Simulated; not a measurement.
Effect of the nuclear size on neutral copernicium, [Rn] 5f14 6d10 7s2. All-electron calculation, Dirac Kohn-Sham, exchange-only LDA, spin-unpolarised, spherical densities, finite nucleus; Fermi nuclear charge, rms radius 6.07 fm. Program: a radial shooting solver on a logarithmic mesh with Libxc functionals. The rms radius is varied about that value; shifts are against it.

rms radius (fm),total energy shift (eV),density at nucleus (e/bohr^3),1s1/2 shift (meV),2s1/2 shift (meV),6s1/2 shift (meV),6p1/2 shift (meV),7s1/2 shift (meV),6d5/2 shift (meV),7p1/2 (empty) shift (meV)
5.4462,-523,3.851e+07,-186000,-39700,-198,-25.9,-19.2,7.82,0.874
5.6162,-381,3.743e+07,-136000,-28900,-144,-18.9,-14.0,5.70,0.637
6.0716,0,3.482e+07,0.000,0.000,0.000,0.000,0.000,0.000,0.000
6.5513,404,3.244e+07,144000,30600,152,20.1,14.8,-6.04,-0.671
7.0795,851,3.019e+07,303000,64400,321,42.5,31.1,-12.7,-1.41

Slopes of the eigenvalues against <r^2> in GHz/fm^2, as finite differences over the two radii next to the reference (eigenvalue slopes, not the field-shift constants of lines): 1s1/2 5940000, 2s1/2 1260000, 6s1/2 6300, 6p1/2 828, 7s1/2 612, 6d5/2 -250, 7p1/2 (empty) -27.8.

Cost: 5 timed runs behind this took 0.16 s of wall time each, on one thread (processor not recorded).
